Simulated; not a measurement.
Question: The table gives one normalised radial function P(r) = r R(r) of Ra3+ in [Hg] 6p5 (r in bohr). All-electron calculation, scalar-relativistic Kohn-Sham, SCAN, spin-polarised, spherical densities, finite nucleus; open shells are filled with parallel spins first (spin-orbit coupling, left out, can overturn this in heavy ions); meta-GGA in the generalised Kohn-Sham scheme; Fermi nuclear charge, rms radius 5.7211 fm. Program: a radial shooting solver on a logarithmic mesh with Libxc functionals.

r           P
0.001383   0.0000
0.001597   0.0001
0.001859   0.0001
0.002147   0.0001
0.0025     0.0002
0.002887   0.0003
0.003361   0.0005
0.003882   0.0007
0.004519   0.0010
0.005219   0.0015
0.006075   0.0023
0.007016   0.0033
0.008168   0.0049
0.009433   0.0071
0.01098    0.0105
0.01268    0.0150
0.01465    0.0214
0.01705    0.0308
0.01969    0.0432
0.02293    0.0609
0.02648    0.0832
0.03082    0.1139
0.0356     0.1505
0.04144    0.1974
0.04786    0.2488
0.05572    0.3075
0.06434    0.3623
0.07491    0.4102
0.08651    0.4347
0.1007     0.4243
0.1163     0.3675
0.1354     0.2490
0.1564     0.0824
0.182     -0.1357
0.2102    -0.3493
0.2448    -0.5346
0.2827    -0.6246
0.3264    -0.5931
0.38      -0.4125
0.4389    -0.1187
0.5109     0.2705
0.5901     0.6378
0.6869     0.9527
0.7933     1.1272
0.9236     1.1535
1.067      1.0509
1.242      0.8551
1.434      0.6370
1.669      0.4159
1.928      0.2544
2.245      0.1339
2.592      0.0643
3.018      0.0256
3.485      0.0089
4.057      0.0024
4.686      0.0005
5.455      0.0001
6.3        0.0000

Which n and l does it have? It may be an empty orbital.

Answer: n = 5, l = 2: the number of nodes gives n - l - 1 = 2, the rise at small r (about r^(l+1), flatter next to the nucleus through relativity) gives l, and the extent must fit the shell. The curve is that of 5d up; the table hardly tells the two spins apart. 5d up: eigenvalue -94.707 eV, 2 radial nodes at r = 0.166, 0.461 bohr, <r> = 0.994 bohr, 90 % of the charge inside 1.46 bohr.

The calculation behind this took 0.36 s of wall time on one thread (processor not recorded).
